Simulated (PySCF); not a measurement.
Ga2(mu-Cl)2(H)4 (Cl2Ga2H4), SMILES [Cl][GaH2].[Cl][GaH2] (of the two monomers; the molecule is their bridged dimer), neutral, multiplicity 1.

Geometry optimised at B3LYP-D3(BJ)/def2-SVP. The isomer is the one that the SMILES or the coordinates give; other isomers of the formula were not compared.

Calculation: PBE/def2-TZVP (PySCF).

Symmetry labels are those of the subgroup C2v that the program uses (full group C2v).

Computed valence orbital energies around the gap with their symmetry:
| orbital | symmetry | energy (eV) |
|---|---|---|
| HOMO−7 | A2 | -9.44 |
| HOMO−6 | A1 | -9.07 |
| HOMO−5 | A1 | -9.05 |
| HOMO−4 | B1 | -8.39 |
| HOMO−3 | B2 | -8.13 |
| HOMO−2 | B1 | -8.09 |
| HOMO−1 | B2 | -7.92 |
| HOMO | A1 | -7.18 |
| LUMO | B1 | -1.81 |
| LUMO+1 | B2 | -1.36 |
| LUMO+2 | A1 | -0.86 |
| LUMO+3 | A2 | -0.38 |
